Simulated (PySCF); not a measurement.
Identify the unknown among the candidates.

All candidates are C5H3F3O.

* UV, first state: lowest singlet excitation: 3.66 eV (339 nm, f = 0.000) [TDDFT CAM-B3LYP/def2-SVPD]
* Polarisability: 68.4 au [CAM-B3LYP/def2-SVPD]
* UV, strongest line: among the 8 lowest singlet transitions: S2 at 5.21 eV (238 nm, f = 0.251) [TDDFT CAM-B3LYP/def2-SVPD]
* Dipole: 2.28 D [CAM-B3LYP/def2-SVPD]
* Triplet: lowest triplet excitation (Tamm–Dancoff): 3.21 eV [TDA CAM-B3LYP/def2-SVPD]
* Rotational structure: rotational constants A, B, C: 3.310, 1.053, 0.799 GHz [GFN2-xTB]

Gas-phase values; electronic properties from PySCF, density fitting. Levels stand in brackets. Geometry: GFN2-xTB, one conformer, isolated molecule.

Question: Which candidate is it?
A. `CC#CC(=O)C(F)(F)F`
B. `C=CC(=O)C(F)=C(F)F`
C. `CC(=O)C#CC(F)(F)F`
D. `O=c1cc1CC(F)(F)F`

Answer: B. It is `C=CC(=O)C(F)=C(F)F`. Numbering: `[CH2:1]=[CH:2][C:3](=[O:4])[C:5]([F:6])=[C:7]([F:8])[F:9]`. Its formula, C5H3F3O, gives 3 degrees of unsaturation: 0 rings and 3 π bonds in the structure found. S1 is mainly HOMO−1→LUMO (weight 0.97); the largest Löwdin shares of the orbital it empties are 0.64 on the ketone oxygen, 0.11 on the ketone carbonyl carbon, 0.09 on the alkene CH carbon and 0.07 on the vinylic C–F carbon, of the orbital it fills 0.21 on the ketone carbonyl carbon, 0.19 on the ketone oxygen, 0.18 on the terminal =CH2 carbon and 0.11 on the alkene CH carbon. The optimised geometry has point group Cs and is an asymmetric top.

The others, at the same levels:
- `O=c1cc1CC(F)(F)F` fails: its computed lowest singlet excitation is 4.58 eV (271 nm, f = 0.001) (against 3.66 eV), lowest triplet excitation (Tamm–Dancoff) is 4.14 eV (against 3.21 eV) and strongest line among the 8 lowest singlet transitions is S4 at 6.82 eV (182 nm, f = 0.084) (against S2 at 5.21 eV).
- `CC(=O)C#CC(F)(F)F` fails: its computed lowest singlet excitation is 4.01 eV (309 nm, f = 0.000) (against 3.66 eV), lowest triplet excitation (Tamm–Dancoff) is 3.45 eV (against 3.21 eV) and strongest line among the 8 lowest singlet transitions is S8 at 8.42 eV (147 nm, f = 0.253) (against S2 at 5.21 eV).
- `CC#CC(=O)C(F)(F)F` fails: its computed lowest singlet excitation is 4.07 eV (305 nm, f = 0.000) (against 3.66 eV), lowest triplet excitation (Tamm–Dancoff) is 3.48 eV (against 3.21 eV) and static isotropic polarisability is 66.5 au (against 68.4 au).

Each candidate is one conformer, not necessarily the lowest. Dipoles, sizes and rotational constants follow the conformer. The torsions of the flexible species, by atom-mapped SMILES:
- `[CH2:1]=[CH:2][C:3](=[O:4])[C:5]([F:6])=[C:7]([F:8])[F:9]`: C1–C2–C3–O4 0°, C2–C3–C5–F6 0°
- `[O:1]=[c:2]1[cH:3][c:4]1[CH2:5][C:6]([F:7])([F:8])[F:9]`: C3–C4–C5–C6 0°, C4–C5–C6–F7 60°
- `[CH3:1][C:2]#[C:3][C:4](=[O:5])[C:6]([F:7])([F:8])[F:9]`: C3–C4–C6–F7 -59°

Cost: 4 timed runs behind this (TDDFT CAM-B3LYP/def2-SVPD; inputs of 12 atoms) needed 50 s to 3 min of wall time each, on one thread of Arm Neoverse V2 or Intel Xeon at 2.5 GHz (where recorded). Some hosts were shared with other jobs, which can slow a run.
